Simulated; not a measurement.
Isomers of CH$_{7}$AlSiTe, relaxed with PBE0-D4/def2-TZVP; electronic energies, one conformer each and not always the lowest. Functionals use def2-TZVPP; CBS adds triple-zeta CCSD(T) − MP2 to the MP2 limit of def2-TZVPP and def2-QZVPP.

Elements past krypton have def2 core potentials. Outer-core shells of Te are correlated without core-valence functions. Spin–orbit coupling is left out.

**Question.** Order them by energy at frozen-core CCSD(T)/CBS, lowest first. (Estimate.)
A. `C[Te][AlH][SiH3]`
B. `[SiH3][CH2][AlH][TeH]`
C. `[CH3][AlH][Te][SiH3]`

**Answer.** C (0.0 kcal/mol), B (12.6 kcal/mol), A (22.4 kcal/mol).

**Question.** How do B2PLYP, ωB97M-V, B3LYP, MP2/CBS(def2) place them (kcal/mol, against `[CH3][AlH][Te][SiH3]`)? (An estimate is asked.)

**Answer.** The program gave:
```csv
isomer,B2PLYP,ωB97M-V,B3LYP,MP2/CBS(def2)
`[SiH3][CH2][AlH][TeH]`,12.5,12.0,12.3,14.3
`C[Te][AlH][SiH3]`,22.6,24.7,21.4,25.7
```

B3LYP here is the variant with VWN-RPA as its local correlation; programs differ in this.

Wall times of runs on species here (11 atoms): PBE0-D4/def2-TZVPP single point (3 runs), 3.2 to 5.5 s each; CCSD(T)/def2-TZVPP single point (3 runs), 3.1 to 4.3 min each. They ran on 4 threads of Arm Neoverse V1 or Arm Neoverse V2. The hosts were shared with other jobs. The program was a development build.
